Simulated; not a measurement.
HAl (SMILES [AlH]), singlet, geometry from GFN2-xTB (such geometries of metal compounds can be far from the true shape).

Here is a job for the program.
Input:
```yaml
crystal:
  periodic: [false, false, false]
  atoms:
    - {symbol: Al, position_ang: [-0.00000000, -0.00000000, -0.11521965]}
    - {symbol: H, position_ang: [0.00000000, 0.00000000, 1.49785545]}
basis:
  gaussian:
    orbitals: cc-pVTZ
magnetization: {spin_polarized: false}
correlation: {method: ccsd}
```

Task: Give the total energy at the level CCSD/cc-pVTZ.

Result: -242.543890 Ha

Task: Predict the MP2 correlation energy from CCSD/cc-pVTZ.

Result: -0.0621 Eh

Task: Predict the number of basis functions from CCSD/cc-pVTZ.

Result: 48
